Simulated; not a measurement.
Reactions of C₂H₄F₂O₂, SMILES `OCC(O)(F)F`.

Gas-phase electronic energies from the program, PBE0-D4/def2-TZVP geometries. CCSD(T)/CBS adds triple-zeta CCSD(T) − MP2 to the extrapolated MP2 energy (def2 sets, frozen cores). This one scheme is used for every species, atoms too. DFT in def2-TZVPP. No spin–orbit coupling; open shells (•) take unrestricted orbitals. Spin–orbit coupling would lower the free atoms: a little for C, F, O. Each species was taken in one conformer, which may not be the lowest.

```json
{"reaction": "`OCC(O)(F)F` + `FCF` → `OCC(F)(F)C(F)F` + H₂O", "CCSD(T)/CBS(def2) (kJ/mol)": "4"}
{"reaction": "`OCC(O)(F)F` → 2 C• + 2 F• + 4 H• + 2 O•", "CCSD(T)/CBS(def2) (kJ/mol)": "3972"}
{"reaction": "`OCC(O)(F)F` + CH₃NH₂ → `CNCO` + `OC(F)F`", "CCSD(T)/CBS(def2) (kJ/mol)": "?"}
{"reaction": "`OCC(O)(F)F` + CH₃NH₂ → `CNC(O)(F)F` + CH₃OH", "CCSD(T)/CBS(def2) (kJ/mol)": "3"}
{"reaction": "`OCC(O)(F)F` + NH₃ → `NC(O)(F)F` + CH₃OH", "CCSD(T)/CBS(def2) (kJ/mol)": "21"}
{"reaction": "`OCC(O)(F)F` → `F[C]F` + `OCO`", "CCSD(T)/CBS(def2) (kJ/mol)": "?"}
{"reaction": "`OCC(O)(F)F` + H–F → `OCC(F)(F)F` + H₂O", "CCSD(T)/CBS(def2) (kJ/mol)": "11"}
{"reaction": "`OCC(O)(F)F` + CH₄ → `CC(O)(F)CO` + H–F", "CCSD(T)/CBS(def2) (kJ/mol)": "-6"}
{"reaction": "`OCC(O)(F)F` + CH₄ → `CCC(O)(F)F` + H₂O", "CCSD(T)/CBS(def2) (kJ/mol)": "-51"}
{"reaction": "`OCC(O)(F)F` → `COC(O)(F)F`", "CCSD(T)/CBS(def2) (kJ/mol)": "?"}
```

**Question.** Fill in the missing values. (Best estimate.)

**Answer.** The program gave: `OCC(O)(F)F` + CH₃NH₂ → `CNCO` + `OC(F)F`: +22.6 kJ/mol; `OCC(O)(F)F` → `F[C]F` + `OCO`: +290.1 kJ/mol; `OCC(O)(F)F` → `COC(O)(F)F`: +5.4 kJ/mol.

Largest T1 diagnostic: 0.017, for `F[C]F`.

Wall times of runs on species here (2 to 13 atoms): PBE0-D4/def2-TZVPP single point (19 runs), 0.15 to 4 s each on 2 to 4 threads, plus one NVIDIA H100 GPU for 2 of the runs; PBE0-D4/def2-TZVP vibrational analysis (15 runs), 0.8 s to 2.6 min each on 2 to 4 threads, plus one NVIDIA H100 GPU for one of the runs. They ran on various AMD EPYC and Arm Neoverse processors (where recorded). Some hosts and some GPUs were shared with other jobs. The program was a development build.
